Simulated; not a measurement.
One start relaxed at several levels (unnamed code in def2-SVP; the program runs unrestricted): Si(Me)(OEt)2H, multiplicity 3.

```xyz
22

Si     0.1052    -1.3077     0.5242
C     -0.5941    -2.6030    -0.6693
O     -0.9658    -0.1526     1.0462
C     -1.8344     0.6411     0.3485
C     -2.5677     1.5715     1.3226
O      1.3216    -0.6145    -0.3836
C      2.1796     0.4312    -0.0814
C      2.7805     1.0043    -1.3488
H      0.5229    -1.7359     1.7938
H     -1.0217    -2.1776    -1.5629
H     -1.3534    -3.1749    -0.1454
H      0.2101    -3.2733    -0.9796
H     -1.2997     1.2661    -0.3601
H     -2.5579     0.0790    -0.2527
H     -3.1548     0.9966     2.0205
H     -3.2332     2.2221     0.8026
H     -1.8670     2.1741     1.8705
H      1.6472     1.2271     0.4577
H      2.9685     0.0679     0.5783
H      1.9634     1.4004    -1.9893
H      3.4697     1.7885    -1.1090
H      3.2810     0.1698    -1.8827
```
Charge 0, spin multiplicity 3.

Bonds are judged by distance (1.2 times the sum of covalent radii, 1.32 for bridging hydrogen, 1.5 where pieces are held stiffly; atoms across a flat four-ring of two O, N, S or halogen bridges, and doubly bridged s-block atoms, are not joined).

The multiplicity alone is fixed; the levels may sit in different spatial states.

```csv
level,first stationary point,lowering from it (kcal/mol),final structure,point group,C–C bonds (Å),C–O bonds (Å),C–Si bonds (Å),lowest mode (cm⁻¹),"rough cost (core-s, shared machine)"
PBE,minimum,0.0,"same bonds, four-coordinate with largest angles of 160° and 104°, trans O/O",C1,1.527,1.406 to 1.409,1.907,24,1000
r2SCAN,very flat minimum (lowest mode 17 cm⁻¹; its symmetry is not resolved),0.0,"same bonds, four-coordinate with largest angles of 152° and 103°, trans O/O",C1,1.518 to 1.520,1.408 to 1.410,1.882,17,2000
PBE0,very flat minimum (lowest mode 18 cm⁻¹; its symmetry is not resolved),0.0,complex of C3H9OSi + C2H5O (closest contact O···H 2.6 Å),C1,1.516,1.352 to 1.403,1.874,18,5000
```

PBE: At this level the state lies 98.0 kcal/mol above the end found at multiplicity 1.
PBE: At the end point <S²> = 2.00.
r2SCAN: At this level the state lies 103.2 kcal/mol above the end found at multiplicity 1.
r2SCAN, PBE0: At the end point <S²> = 2.01.
PBE0: At this level the state lies 109.8 kcal/mol above the end found at multiplicity 1.
PBE0: Which piece holds the spin is not read from the run.
PBE0: Distances between the pieces and their soft modes are only loosely converged.
